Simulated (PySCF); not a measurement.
Screening by computed properties: pick the candidate that meets the target.

Species are written as SMILES; each is one conformer at its optimised geometry, gas phase, non-relativistic unless stated; the electronic structure was computed with PySCF and density fitting.

The conformers computed, where there is a choice (atom-mapped SMILES and torsion angles):
- `[SiH3:1][O:2][SiH2:3][Br:4]`: Si1–O2–Si3–Br4 -4°
- `[CH3:1][CH:2]([CH3:3])[S:4]([CH3:5])(=[O:6])=[O:7]`: C1–C2–S4–C5 171°

Question: Wanted: HOMO–LUMO gap between 9.3 eV and 10 eV (CAM-B3LYP/def2-SVPD) and static isotropic polarisability below 50 au (CAM-B3LYP/def2-SVPD), at PBE0-D3(BJ)/def2-SVP geometries. Which candidate meets both?
A. `[AlH2][NH][SiH3]`
B. `[SiH3]O[SiH2]Br`
C. `C[O](C)->[Ga]([Cl])([Cl])[Cl]`
D. `[F][GaH2]`
E. `[Br][Ga]([Br])[Br]`

Answer: D. Computed values:
```csv
species,HOMO–LUMO gap,static isotropic polarisability
[Br][Ga]([Br])[Br],8.53 eV,92.0 au
[AlH2][NH][SiH3],9.09 eV,64.4 au
[F][GaH2],9.61 eV,29.0 au
C[O](C)->[Ga]([Cl])([Cl])[Cl],10.10 eV,96.6 au
[SiH3]O[SiH2]Br,10.40 eV,76.4 au
```

Question: Wanted: vertical ionisation energy between 10.5 eV and 10.9 eV (ΔSCF CAM-B3LYP/def2-SVPD) and lowest singlet excitation above 6.4 eV (TDDFT CAM-B3LYP/def2-SVPD), at PBE0-D3(BJ)/def2-SVP geometries. Which candidate meets both?
A. `C[O](C)->[Ga]([Cl])([Cl])[Cl]`
B. `[SiH3]O[SiH2]Br`
C. `[F][GaH2]`
D. `S(C(C)C)(=O)(=O)C`
E. `[AlH2][NH][SiH3]`

Answer: B. Computed values:
| species | vertical ionisation energy | lowest singlet excitation |
| --- | --- | --- |
| [AlH2][NH][SiH3] | 9.88 eV | 6.11 eV |
| S(C(C)C)(=O)(=O)C | 10.36 eV | 7.55 eV |
| [SiH3]O[SiH2]Br | 10.73 eV | 7.07 eV |
| C[O](C)->[Ga]([Cl])([Cl])[Cl] | 11.04 eV | 6.74 eV |
| [F][GaH2] | 11.79 eV | 5.74 eV |

Question: Wanted: dipole moment below 2 D (CAM-B3LYP/def2-SVPD) and HOMO energy above -9.3 eV (CAM-B3LYP/def2-SVPD), at PBE0-D3(BJ)/def2-SVP geometries. Which candidate meets both?
A. `[AlH2][NH][SiH3]`
B. `CC(C)S(C)(=O)=O`
C. `[F][GaH2]`
D. `[Br][Ga]([Br])[Br]`
E. `O([SiH3])[SiH2]Br`

Answer: A. Computed values:
| species | dipole moment | HOMO energy |
| --- | --- | --- |
| [Br][Ga]([Br])[Br] | 0.05 D | -10.02 eV |
| [AlH2][NH][SiH3] | 0.85 D | -9.10 eV |
| O([SiH3])[SiH2]Br | 1.10 D | -9.73 eV |
| [F][GaH2] | 2.43 D | -10.44 eV |
| CC(C)S(C)(=O)=O | 4.83 D | -9.58 eV |

Question: Wanted: electronic spatial extent ⟨r²⟩ about the centre of nuclear charge below 1600 bohr² (CAM-B3LYP/def2-SVPD) and lowest triplet excitation (Tamm–Dancoff) above 7 eV (TDA CAM-B3LYP/def2-SVPD), at PBE0-D3(BJ)/def2-SVP geometries. Which candidate meets both?
A. `[SiH3]O[SiH2]Br`
B. `[F][GaH2]`
C. `CC(C)S(C)(=O)=O`
D. `[Br][Ga]([Br])[Br]`

Answer: C. Computed values:
```
           species  electronic spatial extent ⟨r²⟩ about the centre of nuclear charge  lowest triplet excitation (Tamm–Dancoff)
         [F][GaH2]                                                          151 bohr²                                   5.27 eV
   CC(C)S(C)(=O)=O                                                          885 bohr²                                   7.37 eV
   [SiH3]O[SiH2]Br                                                         1082 bohr²                                   6.64 eV
[Br][Ga]([Br])[Br]                                                         2082 bohr²                                   4.90 eV
```

Run times: 6 timed runs behind this (TDDFT CAM-B3LYP/def2-SVPD; inputs of 4 to 17 atoms) took 8 s to 7 min of wall time each (median 3 min), on one thread of AMD EPYC or Arm Neoverse V1 (where recorded). Some hosts were shared, so the times are rough.
